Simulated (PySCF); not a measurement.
# ThO2(CO)5 at several levels of theory

Computed with PySCF 2.14.0 (density fitting, no spin-orbit coupling) at the geometry relaxed with r2SCAN:

```xyz
13
ThO2(CO)5 (singlet)
Th    0.0000    0.0000    0.0000
O     0.0000    0.0000    1.9327
O     0.0000    0.0000   -1.9327
C     2.8069   -0.0001    0.0000
O     3.9386   -0.0001    0.0000
C     0.8674    2.6695    0.0000
O     1.2171    3.7458    0.0000
C    -2.2708    1.6499    0.0000
O    -3.1863    2.3151    0.0000
C    -2.2708   -1.6498    0.0000
O    -3.1864   -2.3150    0.0000
C     0.8673   -2.6695    0.0000
O     1.2170   -3.7458    0.0000
```

```csv
level,basis,state,HOMO (eV),gap (eV),charge on Th1 (e),population of f-type functions on Th1 (core shells left out),dipole about the centre of mass (D),largest force component (eV/Å)
r2SCAN,"Th Stuttgart RSC 1997 with ECP60, O def2-SVP, C def2-SVP",singlet,-4.56,0.79,0.52,1.41,0.00,0.05
TPSS,the same,singlet,-4.40,0.71,0.34,1.44,0.00,0.93
BP86,the same,singlet,-4.57,0.66,0.20,1.47,0.00,1.31
CAM-B3LYP,the same,singlet,-6.55,4.83,0.16,1.49,0.00,1.51
```

Charges are Mulliken's, which hang on the basis. The relaxation used the grid (50, 194), these runs (75, 302) or, all-electron (x2c bases, spin-free X2C Hamiltonian), (99, 590).

(1) What does M06-L with Th Stuttgart RSC 1997 with ECP60, O def2-SVP, C def2-SVP give here?

No frequency check is given that shows the relaxed geometry to be a minimum. The gap of the closed shell is small, and it wasn't tested for a lower spin-broken solution at this geometry. No other spin state of this charge was computed.

Small gap, closed shell not tested for a spin-broken solution: M06-L, TPSS, BP86.

Answers

(1) state singlet, HOMO (eV) -4.44, gap (eV) 0.71, charge on Th1 (e) 0.91, population of f-type functions on Th1 (core shells left out) 1.34, dipole about the centre of mass (D) 0.01, largest force component (eV/Å) 0.18. Time: 50 s on 4 threads of Arm Neoverse V1, on a shared host, from an already converged density.
